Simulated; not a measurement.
Group IV nanocrystal family: binding per atom (eV) at several levels, gas phase, relaxed structures. Core potentials for Sn in the def2 sets, no spin–orbit coupling. Binding counts from free atoms in the multiplicity of their measured ground term, without zero-point energy. The structures are stationary points that may keep the symmetry of their start.

```
species    state            geometry  PBE-D4/def2-SVP  PBE0-D4/def2-SVP  PBE0-D4/def2-TZVP
Si14H20  singlet     PBE-D4/def2-SVP             3.25              3.25               3.25
Si13H20  singlet     PBE-D4/def2-SVP             3.20              3.20               3.20
Ge19H28  singlet     PBE-D4/def2-SVP             2.88              2.89               2.88
Sn19H28  singlet     PBE-D4/def2-SVP             2.44              2.43               2.45
  C9H16  singlet     PBE-D4/def2-SVP             4.51              4.47               4.41
Sn27H34  singlet  r2SCAN-D4/def2-SVP             2.49              2.49               2.50
 C18H24  singlet  r2SCAN-D4/def2-SVP             4.90              4.84               4.77
```

Estimate the column for PBE-D4/def2-TZVP.

Si14H20 3.25; Si13H20 3.20; Ge19H28 2.88; Sn19H28 2.45; C9H16 4.45; Sn27H34 2.50; C18H24 4.82.

Timing: 72 timed runs behind this (inputs of 25 to 61 atoms) took 2.5 to 68 s of wall time each (median 15 s), on one NVIDIA H100 GPU, with 2 to 11 threads of AMD EPYC 7R13. The hosts and some GPUs were shared, and the program was a development build.
